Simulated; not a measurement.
Reaction (substitution at a C–N bond): `NC(N)S` + `BO` → `BOC(N)S` + NH₃

Program: an electronic-structure code. Geometries: PBE0-D4/def2-TZVP. ΔE: electronic, gas phase. CCSD(T)/CBS is the MP2 limit (def2-TZVPP, def2-QZVPP) plus CCSD(T) − MP2 in def2-TZVPP, frozen cores. This one scheme is used for every species. DFT in def2-TZVPP. Each species was taken in one conformer, which may not be the lowest.

| level | ΔE (kcal/mol) | difference from CCSD(T)/CBS |
| --- | --- | --- |
| PBE-D4 | 0.9 | 0.2 |
| r2SCAN-D4 | 0.5 | -0.2 |
| B2PLYP | 0.6 | -0.1 |
| PBE | 1.2 | 0.5 |
| r2SCAN | 0.7 | 0.0 |
| SCS-MP2/def2-TZVPP | 0.9 | 0.2 |
| MP2/def2-QZVPP | 1.1 | 0.4 |
| HF/CBS(def2) | 0.9 | 0.2 |
| MP2/CBS(def2) | 1.2 | 0.5 |
| CCSD/CBS(def2) | 0.9 | 0.2 |
| CCSD(T)/CBS | 0.7 | 0 |

Largest T1 diagnostic among the species: 0.014.

CCSD(T)/CBS has its own doubt, a few kJ/mol and more with outer-core shells, so smaller differences from it don't rank the levels.

Wall-clock times of runs on species here: CCSD(T)/def2-TZVPP single point (4 runs), 1.6 s to 2.6 min each. They ran on 2 to 4 threads of AMD EPYC 7R13 or Arm Neoverse V1 (where recorded). Some shared hosts; development build.
